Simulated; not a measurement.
Vertical ionisation energy (eV) of eight compounds of closed-shell metals: PBE beside PBE0, computed with an electronic-structure code for isolated molecules in the bases named; differences from unrounded values. The eight are the first of their class met in an unordered collection, after screening for sound electronic states; none was chosen by its value. Functionals give these values as differences of separate SCF runs (ΔSCF), EOM-CCSD as a root; each molecule has one DFT geometry for both levels.

```json
[
 {"molecule": "CH5GaO2, SMILES [O]([GaH][OH])C", "basis": "def2-SVPD", "PBE0": "10.03", "PBE": "9.70", "difference": "-0.33"},
 {"molecule": "C₂H₃AlFNO, SMILES [N](=C=O)[Al]([F])[CH3]", "basis": "def2-SVPD", "PBE0": "10.93", "PBE": "10.51", "difference": "-0.43"},
 {"molecule": "Be(Br)(Et) (C2H5BeBr), SMILES [Br][Be][CH2]C", "basis": "def2-SVPD", "PBE0": "10.40", "PBE": "9.98", "difference": "-0.42"},
 {"molecule": "C₂H₇AlSe, SMILES [CH3][Al]([CH3])[SeH]", "basis": "def2-SVPD", "PBE0": "9.25", "PBE": "9.00", "difference": "-0.25"},
 {"molecule": "Ga(F)2(OMe) (CH3F2GaO), SMILES C[O][Ga]([F])[F]", "basis": "def2-SVPD", "PBE0": "11.22", "PBE": "10.97", "difference": "-0.25"},
 {"molecule": "Be(Me)(NMe2) (C₃H₉BeN), SMILES [CH3][Be][N](C)C", "basis": "def2-SVPD", "PBE0": "8.24", "PBE": "8.21", "difference": "-0.03"},
 {"molecule": "Ga(Br)(Me)(NH2) (CH5BrGaN), SMILES [CH3][Ga]([NH2])[Br]", "basis": "def2-SVPD", "PBE0": "9.57", "PBE": "9.28", "difference": "-0.29"},
 {"molecule": "Ga(F)(Br)(OH) (BrFGaHO), SMILES [OH][Ga]([F])[Br]", "basis": "def2-SVPD", "PBE0": "11.55", "PBE": "11.09", "difference": "-0.46"}
]
```

PBE lies below PBE0 in 8 and above it in 0 of the eight; the mean signed difference is -0.31 and the largest -0.46 eV.
